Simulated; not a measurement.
Values are calculated unless marked as measured or tabulated.
Q: The mean radii <r> (bohr) of the occupied orbitals of an atom or ion are listed with their occupations. Code: a radial shooting solver on a logarithmic mesh with Libxc functionals. Model: non-relativistic Kohn-Sham, LDA (Slater exchange, Perdew-Wang correlation), spin-polarised, spherical densities, point nucleus.

orbital  occ.      <r>
1s down     1  0.01559
1s up       1  0.01559
2s up       1  0.06511
2s down     1  0.06511
2p up       3  0.05486
2p down     3  0.05486
3s up       1   0.1615
3s down     1   0.1615
3p up       3   0.1529
3p down     3   0.1529
3d up       5   0.1321
3d down     5   0.1321
4s up       1   0.3415
4s down     1   0.3414
4p up       3   0.3399
4p down     3   0.3398
4d up       5   0.3340
4d down     5   0.3338
4f up       7   0.3167
4f down     7   0.3166
5s up       1   0.6930
5s down     1   0.6916
5p up       3   0.7185
5p down     3   0.7170
5d up       5   0.7861
5d down     5   0.7850
6s up       1    1.498
6s down     1    1.520
6p up       3    1.644
6p down     3    1.675
5f up       7    1.033

Name the element and its charge. Open shells, if any, are filled with parallel spins first.

A: Z = 97, berkelium, charge +4: Bk4+ in [Rn] 5f7. The 1s radius gives Z: for a bare nucleus <r> = 1.5/Z, 0.01546 bohr for Z = 97, and screening makes it slightly larger (0.01559 here). The occupations add up to 93, and the charge is Z minus that.

Time and hardware: the run behind this took 0.35 s of wall time on one thread (processor not recorded).
